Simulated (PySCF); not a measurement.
Compound: C3H5BF3N.
Cartesian coordinates in Å at the PBE0-D3(BJ)/def2-SVP level; atoms count from 1:
```xyz
13
C3H5BF3N angstrom
B      2.6439    0.6192    0.7671
N      1.2829    0.0965    0.3155
C      0.2658   -0.3127   -0.0329
C     -1.0034   -0.8487   -0.4834
C     -2.1867    0.0645   -0.1847
F     -3.2978   -0.5007   -0.6472
F     -2.3250    0.2577    1.1211
F     -2.0388    1.2462   -0.7712
H      3.3124    0.7155   -0.2529
H      2.4262    1.6981    1.2991
H      3.0751   -0.2193    1.5464
H     -0.9650   -1.0151   -1.5711
H     -1.1860   -1.8193    0.0033
```

Computed, not measured: PySCF, TDDFT PBE0/def2-SVPD, vertical, gas phase, core orbitals frozen in the response.

Ground-to-excited transition dipoles (e·a0, same axes as the geometry; the sign carries no meaning), for the states with f of 0.002 or more among the lowest 8:

| state | E (eV) | μx | μy | μz |
| --- | --- | --- | --- | --- |
| S2 | 5.541 | -0.170 | -0.255 | -0.159 |
| S3 | 5.644 | 0.019 | 0.084 | -0.158 |
| S4 | 6.601 | -1.769 | -0.624 | -0.561 |
| S5 | 6.899 | 0.029 | 0.104 | -0.197 |
| S6 | 6.967 | -0.644 | -0.076 | -0.124 |
| S7 | 8.147 | -0.050 | -0.185 | 0.361 |
| S8 | 8.162 | 0.139 | -0.414 | -0.194 |

(1) What oscillator strength does each state have?

(2) The point group is Cs. Which irreducible representation does each state belong to?

(3) What angle do the transition dipoles of S2 and S8 make?

(4) What peak molar absorption coefficient would the strongest computed level give as a lone Gaussian band 0.5 eV wide at half height?

Results:

(1) f = (2/3) ΔE |μ|² with ΔE in hartree (27.2114 eV).

```csv
state,|μ|² (au),|μ| (D),f
S2,0.119,0.88,0.016
S3,0.032,0.46,0.004
S4,3.833,4.98,0.620
S5,0.051,0.57,0.009
S6,0.436,1.68,0.074
S7,0.167,1.04,0.033
S8,0.228,1.21,0.046
```

(2) From a totally symmetric ground state, an allowed state transforms like the component of the dipole operator along its μ. Polarised normal to the mirror plane, so A″: S3, S5 and S7. Polarised in the mirror plane, so A′: S2, S4, S6 and S8.

(3) |cos θ| = |μa·μb| / (|μa| |μb|) = 0.68, so θ ≈ 47° (taken between 0 and 90°, since the signs are arbitrary).

(4) ε(max) = 2.175×10⁸ f / FWHM, with the width in cm⁻¹. S4: 2.175×10⁸ × 0.6198 / 4033 ≈ 33000 L mol⁻¹ cm⁻¹.

All these states lie below the vertical ionisation energy of 10.27 eV (ΔSCF).

Hardware: one thread, Arm Neoverse N1 (aarch64), on a shared host. Cost: 3.1 min of wall time, 0.93 GiB resident at most.
